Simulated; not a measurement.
`C[N](C)[GaH2]` + `N=C(O)Cl` → `COC(=N)Cl` + `C[NH][GaH2]` at 500 K and 1 bar (substitution at a C–N bond).

Program: an electronic-structure code. Geometries: PBE0-D4/def2-TZVP. ΔE: electronic, gas phase. CBS: MP2 limit from def2 TZ/QZ plus the TZ coupled-cluster correction, frozen cores. For Ga outer-core shells are correlated without core-valence functions, which leaves a few kJ/mol of doubt a bond. Scalar relativity is left out up to krypton. One conformer a species, not always the lowest.

```tsv
species	CCSD(T)/CBS energy (Eh)	H − E (kJ/mol)	S (J/(mol·K))
`C[N](C)[GaH2]`	-2059.55128	295.6	386.8
`N=C(O)Cl`	-628.89533	125.8	318.6
`COC(=N)Cl`	-668.13302	208.0	363.6
`C[NH][GaH2]`	-2020.30020	213.8	353.1
```

H − E and S are ideal-gas, rigid-rotor, harmonic terms from PBE0-D4/def2-TZVP, for one conformer and one mirror image of each species. 1 Eh = 2625.50 kJ/mol, R = 8.31446 J/(mol·K).

Task: By hand: ΔE, ΔH, ΔS and ΔG.

Result: ΔE = (-668.13302) + (-2020.30020) − (-2059.55128) − (-628.89533) = 0.01339 Eh = 35.2 kJ/mol. Δ(H − E) = 208.0 + 213.8 − 295.6 − 125.8 = 0.4, so ΔH = 35.6 kJ/mol. ΔS = 363.6 + 353.1 − 386.8 − 318.6 = 11.3 J/(mol·K). ΔG = 35.6 − 500 × (11.3)/1000 = 30.0 kJ/mol.

Task: By hand: the equilibrium constant, and the temperature at which ΔG would vanish if ΔH and ΔS stayed fixed.

Result: log₁₀ K = −ΔG/(RT ln 10) = -3.1. ΔG = 0 at ΔH/ΔS = 3150 K, far beyond where these terms or the molecules hold.

The number of gas molecules stays the same, so ΔS is small and ΔH decides. A doubt of 5 kJ/mol in ΔE shifts log₁₀ K by 0.5 here. Other conformers and mirror images would add mixing entropy, several J/(mol·K) or more a flexible species. These are equilibria of isolated gas molecules and say nothing of rates. Largest T1 diagnostic: 0.015 (customary marks: 0.02 for closed shells, 0.045 for open ones).

Wall-clock times of runs on species here (6 to 12 atoms): PBE0-D4/def2-TZVP relaxation (4 runs), 15 to 38 s each; PBE0-D4/def2-TZVP vibrational analysis (4 runs), 58 s to 3.1 min each. They ran on 2 to 4 threads of Arm Neoverse V1. The hosts were shared, so the times are rough. The program was a development build.
